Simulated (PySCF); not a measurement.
CCl₂F, charge +1, singlet, at a GFN2-xTB geometry (a state made from the parent by changing its charge), atoms displaced at random by about 0.05 Å a coordinate. Base run: HF/6-31G (PySCF).

The PySCF input:
```python
from pyscf import gto, scf
from pyscf.geomopt import geometric_solver

mol = gto.Mole()
mol.atom = '''
    F    -0.05896681    1.66087094   -0.06126774
    C     0.01537626    0.33749991   -0.01247309
    Cl    1.50732855   -0.36721860    0.06349602
    Cl   -1.43049827   -0.56473611    0.01261287
'''
mol.basis = '6-31g'
mol.charge = 1
mol.verbose = 3
mol.build()

def method(m):
    mf = scf.RHF(m)
    return mf

conv, mol_eq = geometric_solver.kernel(method(mol), maxsteps=100)
print('optimisation converged:', conv)
print(mol_eq.tostring(format='xyz'))
mf = method(mol_eq)
mf.kernel()
```

The base run was repeated with changes; each row names its change, and settings that it needs were set with it.

| change | ΔE vs base (µEh) | optimiser steps | core-seconds (rough) |
|---|---|---|---|
| base | 0.0 | 10 | 20 |
| convergence_set = NWCHEM_LOOSE | 0.0 | 10 | 20 |
| coordsys = cart | 0.0 | 9 | 20 |
| coordsys = dlc | 0.0 | 10 | 20 |
| convergence_set = GAU_TIGHT | 0.0 | 12 | 20 |
| convergence_set = GAU_VERYTIGHT | 0.0 | 13 | 20 |
| coordsys = prim | 0.0 | 10 | 20 |
